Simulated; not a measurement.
Two structures of CH4BCl3, singlet, reached by relaxing down either side of one saddle point (PBE0-D4/def2-TZVP). Energies are electronic, without zero-point energy. Program: an electronic-structure code. Basis: def2-TZVPP and def2-QZVPP. Cores are frozen in the correlated methods. Extrapolation: Hartree–Fock as exp(−7.88 √X), correlation as X^−2.97. First:

B1  (-1.353, -1.494, 0.361)
Cl2  (-2.724, -0.537, -0.115)
Cl3  (-0.518, -2.458, -0.817)
Cl4  (-0.824, -1.489, 2.015)
H5  (0.003, 1.234, -0.430)
C6  (1.084, 1.195, -0.288)
H7  (1.378, 1.946, 0.444)
H8  (1.376, 0.207, 0.069)
H9  (1.578, 1.396, -1.238)
(Å)

Second:

| atom | x (Å) | y (Å) | z (Å) |
| --- | --- | --- | --- |
| B1 | 0.1731 | -0.8280 | 0.2473 |
| Cl2 | -2.5058 | 1.2570 | -0.8880 |
| Cl3 | -0.1543 | -2.1943 | -0.7867 |
| Cl4 | -0.7253 | -0.7336 | 1.7635 |
| H5 | -2.4895 | 0.6490 | 0.2409 |
| C6 | 1.2236 | 0.2552 | -0.1014 |
| H7 | 0.8038 | 1.2552 | 0.0376 |
| H8 | 2.0615 | 0.1766 | 0.6015 |
| H9 | 1.6127 | 0.1629 | -1.1147 |

Question: Which bonds change from the first to the second?

Answer: BCl₃ ([Cl][B]([Cl])[Cl]) + CH₄ → CH₃BCl₂ ([CH3][B]([Cl])[Cl]) + HCl; bonds formed: B1–C6, Cl2–H5; bonds broken: B1–Cl2, H5–C6.

Question: Give the saddle point's structure and its height above each. (To be estimated.)

Answer: The calculation gives: 2.148 eV above the first and 1.510 eV above the second (CCSD(T) at an estimated basis limit (MP2 extrapolated from triple and quadruple zeta, plus CCSD(T) − MP2 in triple zeta)).
```
atom    x (Å)    y (Å)    z (Å)
  B1  -0.3781  -0.7072   0.1981
 Cl2  -2.1805   0.2569  -0.3255
 Cl3  -0.1353  -2.0375  -0.9508
 Cl4  -0.4512  -1.0600   1.9356
  H5  -0.6765   0.6461  -0.2924
  C6   0.7075   0.5886  -0.1221
  H7   0.6799   1.4547   0.5421
  H8   1.5665  -0.0168   0.1785
  H9   0.8676   0.8751  -1.1634
```

The T1 diagnostic stays at or below 0.011. The start structure is not quite a true minimum (one mode of 43i cm⁻¹). The end structure is not quite a true minimum (one mode of 39i cm⁻¹).

Labels in which every atom is bracketed show which atoms are joined, not bond orders.

For scale, one of the runs: CCSD(T)/def2-TZVPP, 244 basis functions, launched by `dft run in.yaml --threads 4 --pin off --events-out ev --progress --plain --max-ram 9574MiB`. Time: 2.4 min of wall clock on 4 CPU threads of an Arm Neoverse V1; the host was shared. Peak host memory: 4.6 GiB.
